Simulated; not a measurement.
Series: sandwiches with metal-metal bonds or inorganic rings. All species are isolated molecules in the gas phase. Each species was relaxed from one start; no search for lower structures was made at this level. Multiplicities of some members were assumed. In the def2 sets, heavy atoms carry core potentials.

Computed with B3LYP-D3(BJ)/def2-SVPD // PBE-D3(BJ)/def2-SVP run with an electronic-structure code. All candidates: neutral, multiplicity 1. B3LYP has the VWN-RPA correlation part, as in Gaussian.

The HOMO comes out as -4.66 eV, the HOMO–LUMO gap comes out as 3.77 eV and the vertical ionisation energy (Delta-SCF) is 6.56 eV.

Question: Identify which member has these values.
A. dilithium stannole Li2[C4H4Sn]
B. diberyllocene Be2Cp2
C. Fe(P5)2
D. dilithium silole Li2[C4H4Si]

Answer: A, dilithium stannole Li2[C4H4Sn]. The others give diberyllocene Be2Cp2: -5.21 eV, 5.56 eV, 7.21 eV; dilithium silole Li2[C4H4Si]: -5.15 eV, 4.26 eV, 7.13 eV; Fe(P5)2: -6.18 eV, 3.05 eV, 7.72 eV
